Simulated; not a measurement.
Polarisability of the francium ion Fr+, [Rn], at imaginary frequency. Method: scalar-relativistic Kohn-Sham, LDA (Slater exchange, Perdew-Wang correlation), spin-polarised, spherical densities, finite nucleus; Fermi nuclear charge, rms radius 5.6951 fm; computed with a radial shooting solver on a logarithmic mesh with Libxc functionals. Response by self-consistent Sternheimer equations with the Hartree and adiabatic LDA kernel, the relativistic mass of each level held fixed and spin-orbit coupling left out.

w (hartree)  alpha1(iw) (bohr^3)  alpha2(iw) (bohr^5)
0.00266                    20.50                126.1
0.0143                     20.49                126.0
0.0360                     20.43                125.7
0.0697                     20.23                124.8
0.118                      19.73                122.4
0.186                      18.71                117.5
0.280                      16.91                108.4
0.413                      14.21                93.80
0.605                      10.85                73.84
0.892                      7.437                51.46
1.35                       4.593                31.09
2.12                       2.568                15.96
3.59                       1.251                6.732
6.94                      0.4658                2.123
17.5                      0.1077               0.3783

Static values: alpha1 = 20.50 bohr^3 (3.038 angstrom^3; uncoupled 34.85), alpha2 = 126.1 bohr^5, alpha3 = 1599 bohr^7. C6 = 211.9, C8 = 6821, triple-dipole C9 = 3093 atomic units. One-pole (London) frequency 4 C6 / (3 alpha1^2) = 0.672 hartree, against 0.647 for minus the highest occupied eigenvalue.

Run time: the run behind this took 2.8 s on one thread (processor not recorded).
